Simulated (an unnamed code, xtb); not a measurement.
PBE against PBE0 for TiBr4, multiplicity 1. Each level is taken at its own relaxed geometries (xtb for GFN2-xTB; the unnamed code for the rest; where no basis is named, def2-TZVP; DFT functionals carry a dispersion term only where D3 is named).

The structure compared is the lowest at PBE0 among those that both levels reach and that pass the checks made (modes over 15 cm⁻¹, clear bonding, no singlet with degenerate open orbitals and, where defined, T1 under 0.022 for singlets or 0.03 for open shells and <S²> within 0.1 of the pure value). Its geometry at PBE0:

```xyz
5

Ti     0.0000     0.0000     0.0000
Br     1.8312    -0.5345    -1.3141
Br     0.6891     0.3313     2.1867
Br    -0.9860     1.9372    -0.8008
Br    -1.5344    -1.7340    -0.0717
```
Charge 0, spin multiplicity 1.

| quantity | GFN2-xTB | PBE | PBE0 | PBE − PBE0 |
|---|---|---|---|---|
| mean Br–Ti bond (Å) | 2.343 | 2.338 | 2.317 | +0.021 |
| highest mode (cm⁻¹) | 369 | 381 | 399 | -18 |
| harmonic zero-point energy (kcal/mol) | 2.38 | 2.51 | 2.63 | -0.12 |

The ab initio and DFT runs are restricted. Only some starts were tried; other isomers or loose complexes may lie lower. Modes are matched by rank, not by symmetry. 

PBE0 is itself an approximate functional, so these are differences between two approximations. Differences are taken before rounding.
Like structures have the same bonds, angles within 12° and torsions within 30°; open shells and d-metal species must also agree within 0.045 Å and 12 % in the top mode, and such a diatomic may not be both longer by over 0.015 Å and stiffer by over 3 % at one level, to screen out the grossest mismatches of electronic state.
Bonds are judged by distance (1.2 times the sum of covalent radii, 1.32 for bridging hydrogen, 1.5 where pieces are held stiffly; atoms across a flat four-ring of two O, N, S or halogen bridges, and doubly bridged s-block atoms, are not joined).
